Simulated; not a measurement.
Compare A (`[CH3][SnH]([OH])[OH]`) with its isomer B (`OC[O][SnH3]`).

Isolated molecules relaxed with PBE0-D4/def2-TZVP; ΔE leaves out vibrations. CBS: MP2 limit from def2 TZ/QZ plus the TZ coupled-cluster correction, frozen cores. DFT in def2-TZVPP. def2 core potentials past Kr. For Sn outer-core shells are correlated without core-valence functions, which leaves a few kJ/mol of doubt a bond. Each species was taken in one conformer, which may not be the lowest.

A:

```xyz
10

C     0.9270   -1.0370    0.7727
Sn   -0.4761   -0.0501   -0.4729
O     0.3957    1.2257   -1.6909
O    -1.5461    1.0109    0.7918
H     0.4473   -1.8677    1.2903
H     1.2988   -0.3253    1.5097
H     1.7570   -1.4128    0.1749
H    -1.4745   -0.9558   -1.5160
H     0.9137    1.8911   -1.2324
H    -2.2429    1.5208    0.3729
```

B:

Z-matrix (Å, degrees):
```
C
O 1 1.394
O 1 1.389 2 109.8
H 1 1.106 2 110.2 3 122.2
H 1 1.099 2 112.0 3 -116.7
Sn 2 1.973 1 120.2 3 -180.0
H 3 0.962 1 107.4 2 55.3
H 6 1.707 2 107.4 1 -60.2
H 6 1.708 2 107.3 1 59.6
H 6 1.696 2 103.1 1 179.6
```

(1) Which is lower in electronic energy at CCSD(T)/CBS, and by how much? (Estimate.)

(2) Give E(B) − E(A) in kcal/mol with PBE-D4, HF/def2-TZVPP, PBE0-D4, B2PLYP, CCSD(T)/def2-TZVPP, MP2/def2-TZVPP, CCSD/def2-TZVPP. (An estimate is asked.)

Largest T1 diagnostic: 0.013.

## Answers

(1) The program gave: A, by 44.5 kcal/mol.

(2) The program gave: PBE-D4 39.4, HF/def2-TZVPP 36.2, PBE0-D4 38.9, B2PLYP 41.7, CCSD(T)/def2-TZVPP 41.2, MP2/def2-TZVPP 45.3, CCSD/def2-TZVPP 40.6. None reverses the order clearly.

In def2-TZVPP, CCSD(T) changes the Hartree–Fock value by +5.0 kcal/mol (the triples alone add +0.6 kcal/mol) and MP2 changes it by +9.1 kcal/mol.

Wall times of runs on species here (10 atoms): PBE-D4/def2-TZVPP single point (2 runs), 1.5 to 1.8 s each; PBE0-D4/def2-TZVPP single point (2 runs), 1.6 to 2.2 s each; PBE0-D4/def2-TZVP relaxation (2 runs), 25 to 83 s each; PBE0-D4/def2-TZVP vibrational analysis, 1.7 min; CCSD(T)/def2-TZVPP single point (2 runs), 83 s to 2.4 min each. They ran on 4 threads of Intel Xeon Platinum 8581C (where recorded). Some hosts were shared, so the times are rough. The program was a development build.
